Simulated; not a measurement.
Polarisabilities and homonuclear dispersion coefficients (atomic units). Method: scalar-relativistic Kohn-Sham, LDA (Slater exchange, Perdew-Wang correlation), spin-polarised, spherical densities, finite nucleus; open shells are filled with parallel spins first (spin-orbit coupling, left out, can overturn this in heavy ions); Fermi nuclear charge, rms radius of each element as measured or else 0.836 A^(1/3) + 0.57 fm; computed with a radial shooting solver on a logarithmic mesh with Libxc functionals. Response by self-consistent Sternheimer equations with the Hartree and adiabatic LDA kernel, the relativistic mass of each level held fixed and spin-orbit coupling left out. For heavy and open-shell atoms this level of theory can miss by tens of per cent. "Uncoupled" leaves out the induced potential. Quadrupole and octupole values are given only where no p, d or f shell is open.

species,configuration,alpha1 (bohr^3),"alpha1, uncoupled",alpha2 (bohr^5),alpha3 (bohr^7),C6,C8,recommended alpha1
Mg,[Ne] 3s2,71.01,121.3,863.1,16580,618.3,43350,71.2 +/- 0.4
Cf,[Rn] 5f10 7s2,118.4,218.9,-,-,1700,-,122 +/- 20
Rb3+,[Ar] 3d10 4s2 4p4,4.943,7.844,-,-,20.18,-,-
V,[Ar] 3d3 4s2,82.71,155.2,-,-,865.5,-,87 +/- 10
N,[He] 2s2 2p3,8.191,10.18,-,-,28.01,-,7.4 +/- 0.2
Hg,[Hg],33.77,68.38,245.6,3940,328.1,12500,33.91 +/- 0.34

Recommended values: Schwerdtfeger and Nagle, table of static dipole polarisabilities (2023 update), measured or computed.

Cost: 6 timed runs behind this needed 0.23 to 2.3 s of wall time each (median 0.74 s), on one thread (processor not recorded).
